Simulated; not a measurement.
Complexes of Cu with 10 d electrons: PBE0-D4/def2-TZVP single points on relaxed structures, gas phase. Binding counts from free atoms in the multiplicity of their measured ground term, without zero-point energy. Names give formal oxidation states. A dash marks a value that wasn't run or was left out as unsound. The structures are stationary points that may keep the symmetry of their start. Remarks come from the PBE and PBE0 runs and from stability tests at other levels; not every state was tested. HOMO above LUMO (over both spins in singlets and doublets, within one spin in higher multiplets; at PBE or PBE0), or a gap under 0.15 eV within one spin, warns that the state may not be the lowest or that an electron is smeared out.

Question: Estimate the order by binding per atom (eV), lowest first.
A. Cu(IH)Ph (C9H9CuN2) (singlet)
B. Cu(PH3)(NH2) (CuPNH5) (singlet)
C. Cu(PH3)F (CuPH3F) (singlet)
D. Cu(hfac)(PH3) (C5H4CuF6O2P) (singlet)
E. Cu(PH3)Me (CH6CuP) (singlet)
F. Cu(NH3)(OMe) (CH6CuNO) (singlet)
G. Cu(NH3)(NCS) (CH3CuN2S) (singlet)

Answer: C (2.68), B (2.76), E (3.02), F (3.41), G (3.76), D (4.30), A (4.80).

In full:

| species | atoms | state | geometry | HOMO (eV) | LUMO (eV) | gap (eV) | vertical IE (eV) | vertical triplet (eV) | binding per atom (eV) | point group (within 0.1 Å) | remarks |
| --- | --- | --- | --- | --- | --- | --- | --- | --- | --- | --- | --- |
| [Cu(PH3)3]+ (CuP3H9⁺) | 13 | singlet | B3LYP-D4/def2-SVP | -11.59 | -5.01 | 6.58 | 13.28 | 4.64 | – | – | gap within one spin near zero at PBE or PBE0 (+2 doublet), gap within one spin near zero at PBE or PBE0 (triplet) |
| Cu(PH3)F (CuPH3F) | 6 | singlet | r2SCAN-D4/def2-TZVP | -7.37 | -0.80 | 6.57 | 9.54 | 4.60 | 2.68 | C3v | – |
| Cu(NH3)(OMe) (CH6CuNO) | 10 | singlet | PBE-D4/def2-SVP | -5.26 | -0.71 | 4.55 | 7.34 | 3.45 | 3.41 | – | – |
| Cu(IH)Ph (C9H9CuN2) | 21 | singlet | PBE-D4/def2-SVP | -5.52 | -0.58 | 4.94 | 7.11 | 3.65 | 4.80 | C2 | restricted SCF unstable in HF, gap within one spin near zero at PBE or PBE0 (+1 doublet), gap within one spin near zero at PBE or PBE0 (triplet) |
| Cu(py)(NCS) (C6H5CuN2S) | 15 | singlet | r2SCAN-D4/def2-SVP | -5.57 | -2.60 | 2.97 | 7.51 | 3.34 | 4.81 | C2v | restricted SCF unstable in HF, gap within one spin near zero at PBE or PBE0 (triplet) |
| Cu(PH3)(NH2) (CuPNH5) | 8 | singlet | PBE-D4/def2-TZVP | -5.26 | -0.54 | 4.71 | 7.33 | 3.73 | 2.76 | – | – |
| Cu(PH3)Me (CH6CuP) | 9 | singlet | r2SCAN-D4/def2-TZVP | -5.86 | -0.51 | 5.35 | 7.88 | 4.04 | 3.02 | – | – |
| Cu(hfac)(PH3) (C5H4CuF6O2P) | 19 | singlet | PBE-D4/def2-SVP | -7.09 | -2.33 | 4.76 | 8.69 | 2.71 | 4.30 | – | gap within one spin near zero at PBE or PBE0 (triplet) |
| Cu(PH3)Ph (C6H8CuP) | 16 | singlet | r2SCAN-D4/def2-SVP | -6.13 | -0.83 | 5.30 | 7.76 | 3.85 | 4.34 | – | restricted SCF unstable in HF, gap within one spin near zero at PBE or PBE0 (+1 doublet), gap within one spin near zero at PBE or PBE0 (triplet) |
| Cu(NH3)(NCS) (CH3CuN2S) | 8 | singlet | PBE-D4/def2-SVP | -5.62 | -1.21 | 4.42 | 7.68 | 4.20 | 3.76 | – | gap within one spin near zero at PBE or PBE0 (triplet) |

The gap (eV) runs from 2.97 (Cu(py)(NCS)) to 6.58 ([Cu(PH3)3]+). The vertical IE (eV) runs from 7.11 (Cu(IH)Ph) to 13.28 ([Cu(PH3)3]+). The vertical triplet (eV) runs from 2.71 (Cu(hfac)(PH3)) to 4.64 ([Cu(PH3)3]+).

Wall time of the runs, where recorded: r2SCAN-D4/def2-TZVP relaxation (2 runs, 6 to 9 atoms), 6.5 to 13 s each on 2 to 4 threads; PBE-D4/def2-TZVP relaxation (8 atoms), 12 s on 4 threads; B3LYP-D4/def2-SVP relaxation (13 atoms), 14 s on 4 threads; PBE-D4/def2-SVP relaxation (4 runs, 8 to 21 atoms), 10 to 98 s each on 2 to 4 threads, plus one NVIDIA H100 GPU for one of the runs; PBE0-D4/def2-TZVP single point (33 runs, 6 to 21 atoms), 1.4 s to 3.9 min each on 2 to 4 threads, plus one NVIDIA H100 GPU for 4 of the runs; r2SCAN-D4/def2-SVP relaxation (2 runs, 15 to 16 atoms), 14 to 25 s each on 4 threads. They ran on 2 to 4 threads of various AMD EPYC, Arm Neoverse and Intel Xeon processors, plus one NVIDIA H100 GPU for 5 of the runs. Launch command of the longest: `dft run in.yaml --threads 4 --pin off --events-out ev --progress --plain --max-ram 4787MiB`. Each time covers all that its run computed. The hosts and some GPUs were shared, so the times are rough. The program was a development build.
